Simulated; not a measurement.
Results of a calculation; reference values are marked as such.
Pu XXV, configuration [Xe] 4f14 5d2 (the NIST ground configuration). Level of theory: scalar-relativistic Kohn-Sham, r2SCAN, spin-polarised, spherical densities, finite nucleus; open shells are filled with parallel spins first (spin-orbit coupling, left out, can overturn this in heavy ions); meta-GGA in the generalised Kohn-Sham scheme; Fermi nuclear charge, rms radius 5.8948 fm (a radial shooting solver on a logarithmic mesh with Libxc functionals).

X-ray form factor f0, the Fourier transform of the density (f0(0) = 70):

sin(theta)/lambda (1/angstrom),f0 (electrons)
0.05,69.823
0.1,69.299
0.15,68.442
0.2,67.278
0.25,65.840
0.3,64.167
0.4,60.288
0.5,55.992
0.6,51.597
0.8,43.392
1,36.595
1.25,29.994
1.5,24.934
2,18.145

Timing: the calculation behind this took 0.26 s of wall time on one thread (processor not recorded).
